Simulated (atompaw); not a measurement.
**thulium PAW (atompaw): all-electron and pseudo phase curves**

```
Element                 : thulium
Generator               : atompaw 4.2.0.5
Type                    : PAW
Functional              : PBE
Relativity              : scalar-relativistic
Frozen core             : [Kr] 4d10
Valence charge          : 23
Reference configuration : 4f12 5s2 5p6 5d1 6s2 6p0
Partial waves           : 5s (bound); 6s (bound); 5p (bound); 6p (bound, empty); 5d (bound); 5d channel at 1.65 Ry; 4f (bound); 4f channel at 0.05 Ry
Local potential         : bessel scheme, radius 2.15 bohr
Core correction         : smooth core density matched at 2.35 bohr
Augmentation charge     : besselshape compensation charge, radius 2.65 bohr; PAW radius 3.00 bohr; waves and projectors: bloechl
```

The phase is arctan(r·u′/u) with u = r·R(r), unwrapped; energies in Ry, scanned from -6 to 5 Ry. A pole is an energy at which the radial function vanishes at the test radius. The pseudo phase is shifted by a multiple of π to meet the all-electron one at the reference energy, and phase errors are pseudo minus all-electron; the curves can meet again beyond the range given. Levels narrower than the energy grid can be missing from the lists of poles.

| channel | radius (bohr) | reference energy (Ry) | poles, all-electron | poles, pseudo | unbroken range about the reference energy with phases within 0.05 rad | phase error 1 Ry above the reference energy (rad) |
| --- | --- | --- | --- | --- | --- | --- |
| s | 3.01 | -0.33 | -4.21, 1.69 | -4.21, 1.65 | below 3.4 | -0.002 |
| p | 3.01 | -0.10 | -2.16, 2.98 | -2.16, 2.99 | the whole range | +0.001 |
| d | 3.01 | -0.14 | 0.44 | 0.44 | the whole range | +0.000 |
| f | 3.01 | -0.70 | -0.70, 3.18 | -0.70, 3.78 | below 1.2 | +0.000 |

Phases in the p channel:

| E (Ry) | all-electron | pseudo |
| --- | --- | --- |
| -6.00 | 1.427 | 1.427 |
| -5.76 | 1.424 | 1.424 |
| -5.52 | 1.420 | 1.420 |
| -5.28 | 1.416 | 1.416 |
| -5.04 | 1.412 | 1.412 |
| -4.80 | 1.407 | 1.407 |
| -4.56 | 1.401 | 1.401 |
| -4.32 | 1.395 | 1.395 |
| -4.08 | 1.389 | 1.389 |
| -3.84 | 1.381 | 1.381 |
| -3.60 | 1.371 | 1.371 |
| -3.36 | 1.360 | 1.360 |
| -3.12 | 1.344 | 1.344 |
| -2.88 | 1.321 | 1.321 |
| -2.64 | 1.276 | 1.276 |
| -2.40 | 1.072 | 1.072 |
| -2.16 | -1.573 | -1.573 |
| -1.92 | -1.731 | -1.731 |
| -1.68 | -1.779 | -1.779 |
| -1.44 | -1.813 | -1.813 |
| -1.20 | -1.846 | -1.846 |
| -0.96 | -1.883 | -1.883 |
| -0.72 | -1.929 | -1.929 |
| -0.48 | -1.990 | -1.990 |
| -0.24 | -2.079 | -2.079 |
| 0.00 | -2.220 | -2.220 |
| 0.24 | -2.470 | -2.470 |
| 0.48 | -2.934 | -2.933 |
| 0.72 | -3.568 | -3.567 |
| 0.96 | -4.029 | -4.028 |
| 1.20 | -4.279 | -4.278 |
| 1.44 | -4.420 | -4.419 |
| 1.68 | -4.508 | -4.507 |
| 1.92 | -4.569 | -4.568 |
| 2.16 | -4.614 | -4.613 |
| 2.40 | -4.649 | -4.648 |
| 2.64 | -4.678 | -4.677 |
| 2.88 | -4.703 | -4.702 |
| 3.12 | -4.725 | -4.724 |
| 3.36 | -4.746 | -4.745 |
| 3.60 | -4.766 | -4.764 |
| 3.84 | -4.786 | -4.784 |
| 4.08 | -4.807 | -4.805 |
| 4.32 | -4.830 | -4.827 |
| 4.56 | -4.856 | -4.853 |
| 4.80 | -4.887 | -4.883 |

Time and hardware: the atompaw run behind this needed 22 s of wall time on one thread (processor not recorded).
